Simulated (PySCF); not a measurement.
Ligand exchange on a metal centre used in film growth or etching (Zr NH2-OCH3). Gas-phase values, no solvent. One relaxed conformer stands for each flexible species; it need not be the lowest.

All values below come from PySCF with PBE-D3(BJ)/def2-TZVP // PBE-D3(BJ)/def2-SVP. All candidates: neutral, multiplicity 1. 

| Property | Value |
|---|---|
| LUMO | -0.54 eV |
| HOMO–LUMO gap | 5.47 eV |
| HOMO | -6.02 eV |

**Question.** Which member has these values?
A. [Zr(NH2)4]
B. [Zr(NH2)2(OCH3)2]
C. [Zr(OCH3)4]
D. [Zr(NH2)3(OCH3)]

**Answer.** C, [Zr(OCH3)4]. The others give [Zr(NH2)3(OCH3)]: -0.68 eV, 4.68 eV, -5.36 eV; [Zr(NH2)4]: -0.84 eV, 4.50 eV, -5.34 eV; [Zr(NH2)2(OCH3)2]: -0.93 eV, 4.35 eV, -5.28 eV
